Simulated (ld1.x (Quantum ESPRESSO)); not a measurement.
**Building the PAW potential for carbon (C) (PBEsol, scalar-relativistic).**

| Property | Result |
| --- | --- |
| Element | carbon |
| Generator | ld1.x (Quantum ESPRESSO) 7.5 |
| Type | PAW |
| Functional | PBEsol |
| Relativity | scalar-relativistic |
| Frozen core | [He] |
| Valence charge | 4 |
| Reference configuration | 2s2 2p1.5 (charge +0.5) |
| Partial waves | 2s (bound): rcut 0.95, rcutus 1.00 bohr; 2s channel at 3.3 Ry: rcut 0.95, rcutus 1.00 bohr; 2p (bound): rcut 2.40, rcutus 2.60 bohr; 2p channel at -0.25 Ry: rcut 2.40, rcutus 2.60 bohr |
| Local potential | all-electron potential smoothed inside 1.10 bohr (lloc = -1) |
| Core correction | Bessel-smoothed model core inside 0.65 bohr |
| Augmentation charge | BESSEL, radius 1.05 bohr |

All-electron outer shells of the reference configuration (PBEsol, scalar-relativistic, ld1.x):

```json
{"shell": "2s", "level (eV)": "-19.26", "outermost node (bohr)": "0.38", "outermost maximum (bohr)": "1.20"}
{"shell": "2p", "level (eV)": "-10.65", "outermost node (bohr)": "–", "outermost maximum (bohr)": "1.16"}
```

Estimate the cutoffs (Ry, on a coarse ladder) from which the occupation-weighted sum of valence levels, in a spherical-Bessel basis at the reference potential, stays within 10 and 1 mRy of its value at 400 Ry.

30 Ry and 40 Ry.

What does a ghost test show?

No extra level below or beside the all-electron valence levels (s, p, d, f tested). The logarithmic derivative shows an extra or strongly shifted pseudo pole above the reference energy (p near 0.65 Ry).

Is the overlap operator S = 1 + Σ q|β⟩⟨β| positive definite (Bessel basis up to 400 Ry)?

Yes: its lowest eigenvalue is 0.41 (p channel).

Which valence shell sets the plane-wave cutoff?

2s: its level needs 35 Ry to come within 1 mRy, against 12 Ry for 2p.

Its largest configuration-test error is +385 meV (2s2 2p0). Test run stopped at test 4 of 7 (negative rho).

Run time: the calculation behind this took 0.96 s (wall time) on one thread (processor not recorded).
